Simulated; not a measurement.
`C[SiH2]B(C)C` + `OB[SiH3]` → `C[SiH2]BO` + `CB(C)[SiH3]`  (redistribution)

Gas-phase electronic energies from the program, PBE0-D4/def2-TZVP geometries. CCSD(T)/CBS adds triple-zeta CCSD(T) − MP2 to the extrapolated MP2 energy (def2 sets, frozen cores). Functionals use def2-TZVPP. B3LYP here is the variant with VWN-RPA as its local correlation; programs differ in this. One conformer a species, not always the lowest.

```json
{"level": "PBE-D4", "ΔE (kJ/mol)": "-1.2", "difference from CCSD(T)/CBS": "-0.3"}
{"level": "r2SCAN-D4", "ΔE (kJ/mol)": "-1.2", "difference from CCSD(T)/CBS": "-0.3"}
{"level": "PBE0-D4", "ΔE (kJ/mol)": "-1.2", "difference from CCSD(T)/CBS": "-0.3"}
{"level": "B3LYP-D4", "ΔE (kJ/mol)": "-1.1", "difference from CCSD(T)/CBS": "-0.2"}
{"level": "ωB97X-V", "ΔE (kJ/mol)": "-1.1", "difference from CCSD(T)/CBS": "-0.2"}
{"level": "r2SCAN", "ΔE (kJ/mol)": "-1.6", "difference from CCSD(T)/CBS": "-0.7"}
{"level": "B3LYP", "ΔE (kJ/mol)": "-2.0", "difference from CCSD(T)/CBS": "-1.1"}
{"level": "HF/def2-TZVPP", "ΔE (kJ/mol)": "-2.1", "difference from CCSD(T)/CBS": "-1.2"}
{"level": "MP2/def2-TZVPP", "ΔE (kJ/mol)": "-0.7", "difference from CCSD(T)/CBS": "0.2"}
{"level": "SCS-MP2/def2-TZVPP", "ΔE (kJ/mol)": "-0.9", "difference from CCSD(T)/CBS": "0.0"}
{"level": "CCSD/def2-TZVPP", "ΔE (kJ/mol)": "-0.9", "difference from CCSD(T)/CBS": "0.0"}
{"level": "CCSD(T)/def2-TZVPP", "ΔE (kJ/mol)": "-0.7", "difference from CCSD(T)/CBS": "0.2"}
{"level": "HF/def2-QZVPP", "ΔE (kJ/mol)": "-2.1", "difference from CCSD(T)/CBS": "-1.2"}
{"level": "SCS-MP2/def2-QZVPP", "ΔE (kJ/mol)": "-1.0", "difference from CCSD(T)/CBS": "-0.1"}
{"level": "HF/CBS(def2)", "ΔE (kJ/mol)": "-2.1", "difference from CCSD(T)/CBS": "-1.2"}
{"level": "MP2/CBS(def2)", "ΔE (kJ/mol)": "-0.9", "difference from CCSD(T)/CBS": "0.0"}
{"level": "CCSD(T)/CBS", "ΔE (kJ/mol)": "-0.9", "difference from CCSD(T)/CBS": "0"}
```

Largest T1 diagnostic among the species: 0.014.

CCSD(T)/CBS has its own doubt, a few kJ/mol and more with outer-core shells, so smaller differences from it don't rank the levels.

Wall times of runs on species here (8 to 16 atoms): PBE-D4/def2-TZVPP single point (4 runs), 1.8 to 3.5 s each; r2SCAN-D4/def2-TZVPP single point (4 runs), 3.5 to 6.5 s each; B3LYP-D4/def2-TZVPP single point (4 runs), 2.6 to 6 s each; MP2/def2-QZVPP single point (4 runs), 11 to 34 s each; PBE0-D4/def2-TZVP relaxation (4 runs), 19 to 95 s each; CCSD(T)/def2-TZVPP single point (4 runs), 23 s to 16 min each. They ran on 2 to 4 threads of Arm Neoverse V1 or Arm Neoverse V2. The hosts were shared, so the times are rough. The program was a development build.
